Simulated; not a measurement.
Worked example: C3H7ClSn + C2H6O → C3H8OSn + C2H5Cl

Species: C3H7ClSn `C[CH](C)[Sn][Cl]`, singlet; C2H6O (ethanol) `CCO`, singlet; C3H8OSn `C[CH](C)[Sn][OH]`, singlet; C2H5Cl (chloroethane) `CCCl`, singlet. The partners trade Cl for OH: Sn–Cl and C–OH bonds give way to Sn–OH and C–Cl.

Shapes, held fixed at every level: PBE0-D4/def2-TZVP. Flexible molecules stand in one conformer, not always the lowest. Programs: an electronic-structure code. The zero-point and thermal change to 298 K, harmonic and unscaled (PBE0-D4/def2-TZVP), is -4.4 kJ/mol.

At CCSD(T)/def2-TZVPP; 1 Eh = 2625.50 kJ/mol:

```
 species  energy (Eh)
C3H7ClSn  -791.743427
   C2H6O  -154.800182
 C3H8OSn  -407.721759
  C2H5Cl  -538.804039
```

Work out ΔH(298 K) of the reaction at this level.


1. Products less reactants: (-407.721759) + (-538.804039) − [(-791.743427) + (-154.800182)] = 0.017811 Eh = +46.8 kJ/mol.
2. With the thermal change: +46.8 + (-4.4) = +42.4 kJ/mol.

Other levels give +44.1 (r2SCAN-D4/def2-TZVPP) to +64.8 kJ/mol (HF/def2-TZVPP). No measured value is set beside it here. For atoms past krypton def2 sets carry core potentials with scalar relativity. Outer-core shells of Sn are correlated in most correlated rows, in sets that cover them unevenly.

Run times: 28 timed runs behind this (inputs of 8 to 13 atoms) took 2 s to 5.2 min of wall time each (median 6.5 s), on 2 to 8 threads of Arm Neoverse V1 (where recorded). Some hosts were shared, so the times are rough. The program was a development build.
